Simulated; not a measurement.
The numbers below are computed, except where a source is named.
Question: The mean radii <r> (bohr) of the occupied orbitals of an atom or ion are listed with their occupations. Level of theory: scalar-relativistic Kohn-Sham, SOGGA, spin-polarised, spherical densities, finite nucleus; Fermi nuclear charge, rms radius of each element as measured or else 0.836 A^(1/3) + 0.57 fm (a radial shooting solver on a logarithmic mesh with Libxc functionals).

| orbital | occ. | <r> |
|---|---|---|
| 1s up | 1 | 0.01281 |
| 1s down | 1 | 0.01281 |
| 2s up | 1 | 0.05373 |
| 2s down | 1 | 0.05373 |
| 2p up | 3 | 0.05065 |
| 2p down | 3 | 0.05065 |
| 3s up | 1 | 0.1387 |
| 3s down | 1 | 0.1387 |
| 3p up | 3 | 0.1439 |
| 3p down | 3 | 0.1439 |
| 3d up | 5 | 0.1312 |
| 3d down | 5 | 0.1312 |
| 4s up | 1 | 0.2990 |
| 4s down | 1 | 0.2990 |
| 4p up | 3 | 0.3238 |
| 4p down | 3 | 0.3238 |
| 4d up | 5 | 0.3352 |
| 4d down | 5 | 0.3351 |
| 4f up | 7 | 0.3276 |
| 4f down | 7 | 0.3275 |
| 5s up | 1 | 0.6142 |
| 5s down | 1 | 0.6128 |
| 5p up | 3 | 0.6938 |
| 5p down | 3 | 0.6916 |
| 5d up | 5 | 0.8075 |
| 5d down | 5 | 0.8039 |
| 6s up | 1 | 1.343 |
| 6p up | 3 | 1.662 |
| 6p down | 3 | 1.694 |
| 5f up | 7 | 1.218 |
| 5f down | 1 | 1.250 |
| 6d up | 1 | 2.537 |

Name the element and its charge. Open shells, if any, are filled with parallel spins first.

Answer: Z = 96, curium, charge +2: Cm2+ in [Xe] 4f14 5d10 5f8 6s1 6p6 6d1. The 1s radius gives Z: for a bare nucleus <r> = (2 gamma + 1)/(2Z) with gamma = sqrt(1 - (Z/c)^2), 0.01264 bohr for Z = 96, and screening makes it slightly larger (0.01281 here). The occupations add up to 94, and the charge is Z minus that.

The calculation behind this took 0.42 s of wall time on one thread (processor not recorded).
